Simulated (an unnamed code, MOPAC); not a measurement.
Si12Ge2H20 nanodot, form with Ge on one chosen set of sites, neutral singlet in the gas phase. 

Cartesian coordinates (Å):
```xyz
34

Ge    -2.0707     0.6849     0.6916
Si    -0.6775    -0.6775     2.0941
Si    -0.6645     2.0602    -0.6871
Ge     0.6849    -2.0707     0.6916
Si     0.6839     0.6839    -2.0408
Si     2.0602    -0.6645    -0.6871
Si    -3.4360    -0.7124    -0.7027
Si    -2.0508    -2.0508    -2.0583
Si    -0.7124    -3.4360    -0.7027
Si    -0.6786    -0.6786    -3.3968
Si     0.6953     0.6953     3.4236
Si     0.6932     3.4142     0.6785
Si     2.0449     2.0449     2.0399
Si     3.4142     0.6931     0.6785
H     -2.9618     1.6024     1.5843
H     -1.5530    -1.5530     2.9602
H     -1.5367     2.9164    -1.5760
H      1.6024    -2.9619     1.5843
H      1.5596     1.5596    -2.9082
H      2.9164    -1.5367    -1.5760
H     -4.3214     0.1487    -1.5690
H     -4.3170    -1.5858     0.1555
H     -2.9125    -2.9125    -2.9534
H      0.1486    -4.3214    -1.5690
H     -1.5859    -4.3170     0.1555
H      0.1867    -1.5424    -4.2813
H     -1.5424     0.1867    -4.2813
H     -0.1565     1.5735     4.3072
H      1.5735    -0.1566     4.3072
H     -0.1719     4.2992     1.5419
H      1.5695     4.2965    -0.1765
H      2.9206     2.9206     2.9067
H      4.2992    -0.1719     1.5419
H      4.2965     1.5695    -0.1765
```
Charge 0, spin multiplicity 1.

All levels are single points at this geometry (PBE-D3(BJ)/def2-SVP); Pople sets use spherical d functions. Orbital energies aren't observables, and empty levels follow the basis.

AM1 in MOPAC gives gap (eV) = 8.51.

Problem. Estimate the gap (eV) from each of these levels: PBE-D3(BJ)/def2-SVP in the unnamed code; PBE0-D3(BJ)/def2-SVP in the unnamed code; PM3 in MOPAC; PM6 in MOPAC; PM7 in MOPAC.

Solution. 
```
level                           gap (eV)
------------------------------  --------
PBE-D3(BJ)/def2-SVP in unnamed      4.42
PBE0-D3(BJ)/def2-SVP in unnamed     6.09
PM3 in MOPAC                        5.84
PM6 in MOPAC                        6.84
PM7 in MOPAC                        8.10
```
